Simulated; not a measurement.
Np I, configuration [Rn] 5f4 6d1 7s2 (the NIST ground configuration).

Calculated with a radial shooting solver on a logarithmic mesh with Libxc functionals: scalar-relativistic Kohn-Sham, Slater X-alpha with alpha = 0.896, spin-unpolarised, spherical densities, finite nucleus; Fermi nuclear charge, rms radius 5.7436 fm.

Energy parts (hartree):
total: -28883.1116
kinetic: 34071.4448
electron-nucleus: -73101.4880
Hartree: 10764.4214
exchange: -617.4899

Orbitals (lengths in bohr, moments of r in powers of bohr; r(90%) holds 90 % of the orbital's charge):
orbital,occ.,eigenvalue (hartree),r(90%)
1s,2,-4384.348,0.0249
2s,2,-825.4605,0.0880
2p,6,-684.5061,0.0860
3s,2,-209.8759,0.213
3p,6,-170.7792,0.224
3d,10,-137.2986,0.210
4s,2,-54.17225,0.448
4p,6,-41.36099,0.488
4d,10,-28.62142,0.517
4f,14,-15.17576,0.532
5s,2,-12.24545,0.915
5p,6,-8.22926,1.04
5d,10,-4.03715,1.24
6s,2,-1.92524,2.01
6p,6,-0.94826,2.52
5f,4,-0.25820,2.13
7s,2,-0.17352,5.60
6d,1,-0.10996,4.72

The highest occupied level is 6d at -2.992 eV. Summed over all electrons, <r^2> = 95.37 bohr^2, which gives a Langevin (diamagnetic) susceptibility term of -75.5 x 10^-6 cm^3/mol.

Time and hardware: the run behind this took 0.14 s (wall time) on one thread (processor not recorded).
